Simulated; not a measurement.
Q: Charge is removed step by step from the 5d5/2 level of Bi, starting from [Xe] 4f14 5d(3/2: 4, 5/2: 6) 6s2 6p3. Method: Dirac Kohn-Sham, LDA (Slater exchange, Perdew-Wang correlation), spin-unpolarised, spherical densities, point nucleus; open shells fill j = l - 1/2 first; computed with a radial shooting solver on a logarithmic mesh with Libxc functionals. At the starting occupation the eigenvalue is -25.090 eV. Estimate the energy to remove one whole electron from this level, the eigenvalue at the end, and how far E(n) bends from a straight line.

A: Delta-SCF 31.312 eV; final eigenvalue -37.841 eV; the deviation from the straight line is -1.596 eV at 0.5 electron removed, the largest on the grid computed. Slater's transition state (half an electron removed) gives 31.236 eV. Integrating minus the eigenvalue over the occupation (Janak's theorem) gives 31.312 eV. The mean slope of the eigenvalue, de/dn, is 12.8 eV per electron.

Cost: 11 timed runs behind this took 0.24 to 0.26 s of wall time each (median 0.25 s), on one thread (processor not recorded).
